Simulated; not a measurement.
```yaml
crystal:
  periodic: [false, false, false]
  atoms:
    - {symbol: Fe, position_ang: [0.065259, 0.036776, 0.336491]}
    - {symbol: O, position_ang: [0.182937, 0.113477, 2.502201]}
    - {symbol: C, position_ang: [0.989560, -0.870611, 3.164429]}
    - {symbol: H, position_ang: [-0.731422, 0.084457, 2.844396]}
    - {symbol: H, position_ang: [1.026309, -0.677227, 4.256798]}
    - {symbol: H, position_ang: [2.007222, -0.778153, 2.743280]}
    - {symbol: H, position_ang: [0.620809, -1.900256, 2.970421]}
    - {symbol: O, position_ang: [-0.170660, -0.179218, -1.840570]}
    - {symbol: C, position_ang: [-1.138721, 0.582451, -2.571976]}
    - {symbol: H, position_ang: [-0.141125, -1.100746, -2.165393]}
    - {symbol: H, position_ang: [-0.939642, 0.527836, -3.662641]}
    - {symbol: H, position_ang: [-1.032109, 1.631071, -2.238760]}
    - {symbol: H, position_ang: [-2.177365, 0.248301, -2.363831]}
    - {symbol: O, position_ang: [2.064695, -0.002838, 0.287815]}
    - {symbol: C, position_ang: [2.856054, 0.986627, 0.158708]}
    - {symbol: C, position_ang: [4.336594, 0.616656, 0.349882]}
    - {symbol: F, position_ang: [4.706548, -0.341471, -0.521450]}
    - {symbol: F, position_ang: [4.523299, 0.131868, 1.602411]}
    - {symbol: F, position_ang: [5.163476, 1.672197, 0.188932]}
    - {symbol: C, position_ang: [2.505394, 2.323450, -0.110338]}
    - {symbol: C, position_ang: [1.159181, 2.728901, -0.185599]}
    - {symbol: C, position_ang: [0.827640, 4.187088, -0.545151]}
    - {symbol: F, position_ang: [0.088207, 4.217399, -1.681471]}
    - {symbol: F, position_ang: [1.932272, 4.936980, -0.751864]}
    - {symbol: F, position_ang: [0.104386, 4.767748, 0.432689]}
    - {symbol: O, position_ang: [0.128709, 2.007485, 0.013996]}
    - {symbol: H, position_ang: [3.297173, 3.067134, -0.250134]}
    - {symbol: O, position_ang: [-1.951813, 0.028178, 0.613164]}
    - {symbol: C, position_ang: [-2.755286, -0.906035, 0.286108]}
    - {symbol: C, position_ang: [-4.227442, -0.469275, 0.193018]}
    - {symbol: F, position_ang: [-4.394641, 0.348771, -0.876812]}
    - {symbol: F, position_ang: [-4.595992, 0.211738, 1.293461]}
    - {symbol: F, position_ang: [-5.069574, -1.515343, 0.043375]}
    - {symbol: C, position_ang: [-2.413556, -2.222056, -0.079652]}
    - {symbol: C, position_ang: [-1.068842, -2.643864, -0.114996]}
    - {symbol: C, position_ang: [-0.724206, -3.946326, -0.850820]}
    - {symbol: F, position_ang: [0.220335, -4.652673, -0.215270]}
    - {symbol: F, position_ang: [-0.228957, -3.604782, -2.082538]}
    - {symbol: F, position_ang: [-1.792688, -4.743275, -1.053193]}
    - {symbol: O, position_ang: [-0.050784, -1.991898, 0.286213]}
    - {symbol: H, position_ang: [-3.201264, -2.910548, -0.405337]}
basis:
  gaussian: {orbitals: 6-31G}
total_charge: 1
magnetization: {spin_polarized: true, initial_magnetization: 1}
hamiltonian: {xc: {name: HSE06}}
output: {forces: true}
```

```sh
$ dft run in.yaml --threads 2 --pin off --events-out ev --progress --plain --max-ram 32768MiB --backend cuda --devices 0, --max-vram 18GiB
```

It prints (some lines left out):

```
Functional definition: HSE06
3468 factors; integrals over basis functions are off by at most 2.3e-4 eV
267 factors; integrals over basis functions are off by at most 2.0e-7 eV
mean field evaluation 1: about -91761.4515 eV, gradient 8.4e1 eV
mean field evaluation 2: about -91651.0780 eV, gradient 2.1e2 eV
mean field evaluation 4: about -91686.5647 eV, gradient 1.7e2 eV
mean field evaluation 8: about -91786.8055 eV, gradient 1.1e0 eV
mean field evaluation 16: about -91786.8117 eV, gradient 2.3e-3 eV
mean field evaluation 32: about -91786.7985 eV, gradient 1.6e-1 eV
mean field evaluation 64: about -91785.8666 eV, gradient 3.4e0 eV
mean field evaluation 96: about -91786.6930 eV, gradient 1.1e-2 eV
mean field -91786.81170245 eV, -3373.1031147294 hartree, gradient 1.9e-7 eV, S^2 1.430116; 8 other end points of the search recorded, 0 dependent functions left out
reference -91786.81175664 eV, -3373.1031167208 hartree; 132, 131 occupied and 187, 188 virtual orbitals, 3468 factors
Total energy: -91786.81175664 eV, -3373.1031167208 hartree
Atom 0 force     0.157358     0.042300    -0.071848 eV/Å
Atom 1 force    -1.037892     0.092396    -1.762558 eV/Å
Atom 2 force     1.420470    -1.181883     0.644884 eV/Å
Atom 3 force    -0.020218     0.482303     0.044077 eV/Å
Atom 4 force    -0.099314     0.015326    -0.623619 eV/Å
Atom 5 force    -0.493021    -0.044648     0.288308 eV/Å
Atom 6 force     0.135827     0.546143     0.109537 eV/Å
Atom 7 force     0.310013    -0.823940     1.632278 eV/Å
Atom 8 force    -1.124905     1.373442    -0.769428 eV/Å
Atom 9 force     0.446033     0.060425     0.052131 eV/Å
Atom 10 force     0.000084    -0.041764     0.619899 eV/Å
Atom 11 force    -0.071700    -0.509992    -0.231587 eV/Å
Atom 12 force     0.550779     0.114350    -0.102096 eV/Å
Atom 13 force    -2.094273    -0.784599     0.168638 eV/Å
Atom 14 force     0.543191     1.565958    -0.228277 eV/Å
Atom 15 force    -0.720906     0.128432    -0.098857 eV/Å
Atom 16 force     0.089701    -0.826309    -0.859895 eV/Å
Atom 17 force    -0.133783    -0.340496     1.060370 eV/Å
Atom 18 force     0.323827     0.980981    -0.184337 eV/Å
Atom 19 force    -0.039245    -0.006205     0.052673 eV/Å
Atom 20 force     1.634145     0.482216    -0.087632 eV/Å
Atom 21 force     0.105909    -0.699043     0.164019 eV/Å
Atom 22 force    -0.570618    -0.256980    -0.922819 eV/Å
Atom 23 force     0.990238     0.257825    -0.079719 eV/Å
Atom 24 force    -0.582280     0.264917     0.949774 eV/Å
Atom 25 force    -0.917746    -1.993612     0.389755 eV/Å
Atom 26 force    -0.376033    -0.355631     0.056949 eV/Å
Atom 27 force     1.896577     0.757156    -0.089232 eV/Å
Atom 28 force    -0.612570    -1.310418    -0.508657 eV/Å
Atom 29 force     0.667912    -0.182242     0.274185 eV/Å
Atom 30 force     0.183706     0.584528    -0.938670 eV/Å
Atom 31 force    -0.094803     0.557213     1.047331 eV/Å
Atom 32 force    -0.350768    -0.993201    -0.129966 eV/Å
Atom 33 force     0.122975     0.038617    -0.261450 eV/Å
Atom 34 force    -1.577776    -0.356635    -0.435624 eV/Å
Atom 35 force    -0.109981     0.454213     0.536617 eV/Å
Atom 36 force     0.854683    -0.469941     0.733348 eV/Å
Atom 37 force     0.270811     0.613786    -0.797510 eV/Å
Atom 38 force    -1.006765    -0.360165    -0.016613 eV/Å
Atom 39 force     0.961916     1.813228     0.197695 eV/Å
Atom 40 force     0.368445     0.311949     0.177925 eV/Å
Dipole moment:    -0.290050    -0.417635     0.307946 e Å
```

Run time 55 s (2 threads of AMD EPYC 7R13 on a shared host and a share (18 GiB) of an NVIDIA H100 80GB HBM3), peak host memory 2.2 GiB.

The 6-31G sets use Cartesian d functions. HSE06 is defined as in plane-wave codes, on full-range PBE exchange. The charge 1 doublet is spin-contaminated (final ⟨S²⟩ up to 1.43, 0.75 for a pure state).

The dipole of an ion depends on the origin.
